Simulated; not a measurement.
These are the eigenvalues of the occupied orbitals of an atom or ion with whole-number occupations (hartree). Method: scalar-relativistic Kohn-Sham, PBEsol, spin-polarised, spherical densities, finite nucleus; Fermi nuclear charge, rms radius of each element as measured or else 0.836 A^(1/3) + 0.57 fm; computed with a radial shooting solver on a logarithmic mesh with Libxc functionals.

| orbital | eigenvalue |
|---|---|
| 1s down | -6400.304 |
| 1s up | -6400.304 |
| 2s up | -1282.426 |
| 2s down | -1282.425 |
| 2p up | -989.1070 |
| 2p down | -989.1056 |
| 3s up | -342.3775 |
| 3s down | -342.3769 |
| 3p up | -263.6573 |
| 3p down | -263.6567 |
| 3d up | -211.9960 |
| 3d down | -211.9950 |
| 4s up | -97.89096 |
| 4s down | -97.88969 |
| 4p up | -72.37158 |
| 4p down | -72.37041 |
| 4d up | -52.69600 |
| 4d down | -52.69461 |
| 4f up | -33.86130 |
| 4f down | -33.85998 |
| 5s up | -26.72092 |
| 5s down | -26.71794 |
| 5p up | -18.31670 |
| 5p down | -18.31408 |
| 5d up | -11.28874 |
| 5d down | -11.28597 |
| 6s up | -7.08429 |
| 6s down | -7.06918 |
| 6p up | -4.89211 |
| 6p down | -4.86394 |
| 5f up | -4.83472 |
| 5f down | -4.82780 |
| 6d up | -3.08394 |

Which element is it, and in what charge state? The configuration may be excited. Open shells, if any, are filled with parallel spins first.

Answer. Z = 108, hassium, charge +7: Hs7+ in [Rn] 5f14 6d1. The list shows which subshells hold electrons but not how many an open one holds; the 1s level, -6400.3 hartree, gives Z - s = 113.1 by -(Z - s)^2/2, which with screening and relativity narrows Z to a few neighbours, and the depths of the outer levels then fix element, charge and occupations together.

Timing: the run behind this took 0.48 s (wall time) on one thread (processor not recorded).
